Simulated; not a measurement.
Program: an electronic-structure code.

The input (input.yaml):

```yaml
crystal:
  periodic: [false, false, false]
  atoms:
    - { symbol: B, position_ang: [-1.181784, 1.538308, -0.142789] }
    - { symbol: B, position_ang: [0.46936, 1.161957, 0.087595] }
    - { symbol: "N", position_ang: [1.03085, -0.135079, 0.149489] }
    - { symbol: Si, position_ang: [0.204894, -1.667074, 0.003716] }
    - { symbol: H, position_ang: [-1.643475, 1.728157, -1.238345] }
    - { symbol: H, position_ang: [-1.932354, 1.705126, 0.784049] }
    - { symbol: H, position_ang: [1.230974, 2.097445, 0.206146] }
    - { symbol: H, position_ang: [2.02395, -0.172849, 0.287968] }
    - { symbol: H, position_ang: [-1.237541, -1.373231, -0.151365] }
    - { symbol: H, position_ang: [0.683599, -2.432324, -1.171182] }
    - { symbol: H, position_ang: [-1.031784, 1.638308, -0.142789] }
basis:
  gaussian: { orbitals: def2-SVP }
hamiltonian:
  xc: hf
neb:
  order_check: false
  images: 7
  f_tol: 0.03
  max_iterations: 8
  max_displacement: 0.5
  optimiser: lbfgs
  final_atoms:
    - { symbol: B, position_ang: [-1.27249145, 1.27016779, -0.17743581] }
    - { symbol: B, position_ang: [0.31934115, 0.75730773, -0.31075889] }
    - { symbol: "N", position_ang: [0.85294706, -0.26661212, 0.83835309] }
    - { symbol: Si, position_ang: [0.17114931, -1.22561293, -0.60951985] }
    - { symbol: H, position_ang: [-1.78884334, 1.93576171, -1.03809642] }
    - { symbol: H, position_ang: [-2.0036037, 0.90354362, 0.71680511] }
    - { symbol: H, position_ang: [1.2288631, 1.28235125, -0.89617341] }
    - { symbol: H, position_ang: [1.84256584, -0.27614493, 1.0097862] }
    - { symbol: H, position_ang: [0.34958462, -0.26808769, 1.70817516] }
    - { symbol: H, position_ang: [1.26802301, -2.07070611, -1.13016041] }
    - { symbol: H, position_ang: [-0.9021366, -2.09886834, -0.09027378] }
  initial_path: idpp
```

Launched with:

```bash
$ dft run input.yaml --threads 2 --pin off --max-ram 3072MiB --backend cpu --events-out ev --progress --plain --runs-dir out
```

Q: What happens when this is run, and what is wrong with the input?

A: The last atom was typed 0.18 Å from the first. The program accepted the input, but its numbers aren't properties of this system. It did not converge within its limit.

```
WARN: NEB end point (image 0): max|allowed force component| = 1.389e3 eV/Å (the criterion of neb.relax_end_points is 1.000e-2). That is over neb.f_tol: it is no minimum, so the barrier can be far off. Relax it first
NEB end point (image 8): max|allowed force component| = 8.804e-3 eV/Å (the criterion of neb.relax_end_points is 1.000e-2)
NEB iter   1: max|band force component| = 8.154e1 eV/Å  barrier→ = 0.0000 eV  barrier← = 202.9637 eV  Δτ_max = 0.5000 Å  (639 SCF iters)
NEB iter   2: max|band force component| = 5.836e0 eV/Å  barrier→ = 0.0000 eV  barrier← = 202.9637 eV  Δτ_max = 0.0968 Å  (359 SCF iters)
NEB iter   3: max|band force component| = 4.417e0 eV/Å  barrier→ = 0.0000 eV  barrier← = 202.9637 eV  Δτ_max = 0.3001 Å  (329 SCF iters)
NEB iter   4: max|band force component| = 1.028e1 eV/Å  barrier→ = 0.0000 eV  barrier← = 202.9637 eV  Δτ_max = 0.1752 Å  (299 SCF iters)
NEB iter   5: max|band force component| = 1.093e1 eV/Å  barrier→ = 0.0000 eV  barrier← = 202.9637 eV  Δτ_max = 0.1595 Å  (260 SCF iters)
NEB iter   6: max|band force component| = 6.242e0 eV/Å  barrier→ = 0.0000 eV  barrier← = 202.9637 eV  Δτ_max = 0.0358 Å  (262 SCF iters)
NEB iter   7: max|band force component| = 5.217e0 eV/Å  barrier→ = 0.0000 eV  barrier← = 202.9637 eV  Δτ_max = 0.3470 Å  (256 SCF iters)
NEB iter   8: max|band force component| = 2.521e1 eV/Å  barrier→ = 0.0000 eV  barrier← = 202.9637 eV  Δτ_max = 0.3883 Å  (258 SCF iters)
Error: NEB band did not converge after 8 iterations: max|band force component| = 2.52e1 eV/Å (threshold 3.0e-2); raise `neb.max_iterations` in a new run, which can start from the last band evaluated (`neb.initial_path`, with `crystal.atoms` and `neb.final_atoms` set to its first and last images), …
```

Timing: the run behind this (11 atoms in its input) lasted 52 s of wall time on 2 threads of Arm Neoverse V1, with a peak memory of 0.18 GiB. The host was shared, so the time is rough. The program was a development build.
